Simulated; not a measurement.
The gradient vanishes at this geometry of [ZnH2]+ (point group C∞v).

```xyz
3

Zn    -0.0235     0.1414    -0.0076
H      0.2951    -1.7697     0.0954
H     -0.2714     1.6284    -0.0878
```
Charge +1, spin multiplicity 2.

**Question.** A frequency calculation with frozen-core MP2/def2-TZVP, unrestricted as run follows. What does it show?

**Answer.** Minimum. Vibrational wavenumbers (cm⁻¹): 211, 211, 720, 1998. At this point <S²> of the reference = 0.78. Frozen core orbitals: 5, fewer than the noble-gas cores hold. The multiplicity was held at 2; other spin states were not compared, and one may lie lower.
